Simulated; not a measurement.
## Ligand exchange: CuI + C2H5NO → CuNH2 + C2H3IO

Species: CuI, singlet; C2H5NO (acetamide) `CC(N)=O`, singlet; CuNH2 `[NH2][Cu]`, singlet; C2H3IO (acetyl iodide) `CC(=O)I`, singlet. The partners trade I for NH2: Cu–I and C–NH2 bonds give way to Cu–NH2 and C–I.

Shapes, held fixed at every level: PBE0-D4/def2-TZVP. Flexible molecules stand in one conformer, not always the lowest. Programs: an electronic-structure code. The zero-point and thermal change to 298 K, harmonic and unscaled (PBE0-D4/def2-TZVP), is -9.5 kJ/mol.

| level | kind | ΔH(298 K) (kJ/mol) | core time (sum over the molecules) |
| --- | --- | --- | --- |
| HF/def2-TZVPP | Hartree–Fock | +316.4 | – |
| SPW92/def2-TZVPP | LDA | +199.5 | 9.7 s |
| PBE-D4/def2-TZVPP | GGA | +183.4 | 17 s |
| r2SCAN-D4/def2-TZVPP | meta-GGA | +200.1 | 33 s |
| PBE0-D4/def2-TZVPP | global hybrid | +227.0 | 18 s |
| r2SCAN0-D4/def2-TZVPP | global hybrid | +237.7 | 32 s |
| wB97X-V/def2-TZVPP | range-separated hybrid | +234.4 | 49 s |

wB97X-V/def2-TZVPP gives ΔH(298 K) = +234.4 kJ/mol; the levels span +183.4 to +316.4. The median of the levels is +227.0. No measured value is set beside it here. For atoms past krypton def2 sets carry core potentials with scalar relativity. Core time is wall time times threads, on shared x86 and Arm servers, and rough.

Cost: 32 timed runs behind this (inputs of 2 to 9 atoms) took 0.55 to 68 s of wall time each (median 2.7 s), on 2 to 4 threads of AMD EPYC 7R13 or Arm Neoverse V1 (where recorded). Some hosts were shared with other jobs. The program was a development build.
